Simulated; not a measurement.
The same isomerisation along the group B, Al, In.

Calculated with an electronic-structure code (gas phase, PBE0-D4/def2-TZVP geometries, no zero-point term in ΔE). CCSD(T)/CBS is the MP2 limit (def2-TZVPP, def2-QZVPP) plus CCSD(T) − MP2 in def2-TZVPP, frozen cores. DFT in def2-TZVPP. Elements past krypton have def2 core potentials. For Br, In outer-core shells are correlated without core-valence functions, which leaves a few kJ/mol of doubt a bond. Scalar relativity is left out up to krypton. Each species was taken in one conformer, which may not be the lowest.

| reaction | CCSD(T)/CBS(def2) (kJ/mol) |
| --- | --- |
| `COBBr` → `CB(O)Br` | -109 |
| `C[O][AlH][Br]` → `[CH3][Al]([OH])[Br]` | -110 |
| `C[O][InH][Br]` → `[CH3][In]([OH])[Br]` | ? |

Problem. Fill in the missing values. (An estimate is asked.)

Solution. Computed: `C[O][InH][Br]` → `[CH3][In]([OH])[Br]`: -97.4 kJ/mol.

Largest T1 diagnostic: 0.014, for `C[O][InH][Br]`.

Wall-clock times of runs on species here: PBE0-D4/def2-TZVP vibrational analysis (6 runs), 51 to 96 s each. They ran on 2 to 4 threads of AMD EPYC 7R13 or Arm Neoverse V2 (where recorded), plus one NVIDIA H100 GPU for one of the runs. Some shared hosts and GPUs; development build.
